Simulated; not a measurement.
`BC(F)[SiH2][SiH3]` + `BC(=C)C` → `BC(=C)[SiH2][SiH3]` + `BC(C)F`  (redistribution)

Isolated molecules relaxed with PBE0-D4/def2-TZVP; ΔE leaves out vibrations. CCSD(T)/CBS is the MP2 limit (def2-TZVPP, def2-QZVPP) plus CCSD(T) − MP2 in def2-TZVPP, frozen cores. Functionals use def2-TZVPP. One conformer a species, not always the lowest.

| species | PBE0-D4 energy (Eh) |
| --- | --- |
| `BC(F)[SiH2][SiH3]` | -746.21747 |
| `BC(=C)C` | -143.20418 |
| `BC(=C)[SiH2][SiH3]` | -685.08566 |
| `BC(C)F` | -204.33484 |

(1) Work out ΔE.

Largest T1 diagnostic among the species: 0.014.

Answers

(1) ΔE = (-685.08566) + (-204.33484) − (-746.21747) − (-143.20418) = 0.00115 Eh = +0.7 kcal/mol. CCSD(T)/CBS gives -1.3 kcal/mol.

In def2-TZVPP, CCSD(T) changes the Hartree–Fock value by +4.8 kcal/mol (the triples alone add +0.8 kcal/mol) and MP2 changes it by +4.6 kcal/mol. From PBE to PBE0 (25 % exact exchange), in def2-TZVPP and without D4, ΔE moves by −1.7 kcal/mol.

Wall-clock times of runs on species here: PBE0-D4/def2-TZVP vibrational analysis (2 runs), 99 s to 2 min each. They ran on 2 threads of Arm Neoverse V2. Shared hosts; development build.
